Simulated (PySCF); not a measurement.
Distorted geometries of Yb(NC)3

Yb(NC)3 (singlet in the valence; each metal's 4f electrons, 13 of them, lie in its core potential, out of spins and levels). PySCF 2.14.0, RKS B3LYP, Yb lcecp-1-SVP with ECP59, N def2-SVP, C def2-SVP; non-relativistic Hamiltonian with scalar-relativistic core potentials where named; density fitting; no spin-orbit coupling. Relaxed geometry:

```xyz
7

Yb    0.0000    0.0000    0.0000
N     2.1590    0.0000    0.0000
C     3.3475    0.0000    0.0000
N    -1.0795    1.8698    0.0000
C    -1.6737    2.8990    0.0000
N    -1.0795   -1.8698    0.0000
C    -1.6738   -2.8990    0.0000
```

**Question.** Order these distorted geometries by energy above the relaxed one, lowest first.
A.
```xyz
7

Yb    0.0235   -0.0391    0.0417
N     2.1913    0.0213    0.0469
C     3.3745    0.0183    0.0029
N    -1.1483    1.8600   -0.0576
C    -1.7264    2.8622   -0.0221
N    -1.0719   -1.7928   -0.0224
C    -1.6427   -2.9299    0.0105
```
B.
```xyz
7

Yb   -0.0410   -0.2127   -0.0149
N     2.1444    0.1919   -0.0787
C     3.3311   -0.0513    0.0283
N    -1.1435    1.8689    0.1190
C    -1.6937    2.8895    0.0303
N    -0.9640   -1.8146   -0.0931
C    -1.6332   -2.8717    0.0091
```
C.
```xyz
7

Yb    0.0607    0.0155    0.1318
N     2.0596   -0.2123    0.2920
C     3.3403   -0.0800   -0.0659
N    -1.2183    1.8115   -0.3006
C    -1.3380    3.0454    0.1164
N    -0.9881   -1.7512   -0.2532
C    -1.9161   -2.8289    0.0795
```

**Answer.** A (0.46 eV), B (1.70 eV), C (4.05 eV).

**Question.** Which forces (eV/Å) act in the one that lies 1.70 eV up?

**Answer.** 
```
Yb    4.07   9.87   0.47
N     2.14  -1.19   0.25
C    -2.60   0.62  -0.25
N     1.82  -3.97   0.06
C    -1.22   2.28  -0.17
N    -6.80 -11.71   0.08
C     2.60   4.10  -0.43
```
Forces carry noise of the integration grid, about 0.01 to 0.03 eV/Å.

An lcecp potential fixes the number of 4f electrons, so in runs with it no electron can move into or out of that shell.

Cost: 4 timed runs behind this (inputs of 7 atoms) took 5.5 to 37 s of wall time each, on 2 threads of AMD EPYC 7R43 (Zen 3). The hosts were shared, so the times are rough.
